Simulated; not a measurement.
Input (HSE06/def2-TZVPD):

Input:
```yaml
crystal:
  periodic: [false, false, false]
  atoms:
    - {symbol: Hg, position_ang: [-0.00000000, -0.00000000, -0.55616054]}
    - {symbol: Br, position_ang: [0.00000000, 0.00000000, 1.85286515]}
    - {symbol: O, position_ang: [-0.00000000, -0.00000000, -2.54467967]}
basis:
  gaussian:
    orbitals: def2-TZVPD
hamiltonian:
  xc: {name: HSE06}
magnetization: {spin_polarized: true, initial_magnetization: 1}
output: {forces: true}
```

Output:

```
Functional definition: HSE06
integrals: 0.08 GiB planned
1107 factors; their error is unknown
integrals: 0.11 GiB planned
58 factors; integrals over basis functions are off by at most 1.5e-4 eV
mean field: 0.94 GiB planned
mean field evaluation 1: about -76240.9808 eV, gradient 5.9e1 eV
mean field evaluation 2: about -76025.6185 eV, gradient 1.5e2 eV
mean field evaluation 4: about -76255.0080 eV, gradient 2.8e1 eV
mean field evaluation 8: about -76258.8572 eV, gradient 6.3e-1 eV
mean field evaluation 16: about -76259.2072 eV, gradient 1.6e-3 eV
mean field -76259.20718566 eV, -2802.4741737260 hartree, gradient 4.5e-5 eV, S^2 0.757366; 0 other end points of the search recorded, 0 dependent functions left out
the calculation of the forces begins
reference -76259.20724276 eV, -2802.4741758243 hartree; 32, 31 occupied and 111, 112 virtual orbitals, 1107 factors
Total energy: -76259.20724276 eV, -2802.4741758243 hartree
Atom 0 at    -0.000000    -0.000000    -0.556161 Å, force    -0.000000    -0.000000     0.050273 eV/Å
Atom 1 at     0.000000     0.000000     1.852865 Å, force     0.000000     0.000000    -0.384650 eV/Å
Atom 2 at    -0.000000    -0.000000    -2.544680 Å, force     0.000000     0.000000     0.334377 eV/Å
Dipole moment:    -0.000000    -0.000000     0.066953 e Å
```

The spin state was set by rule; other spins were not relaxed.
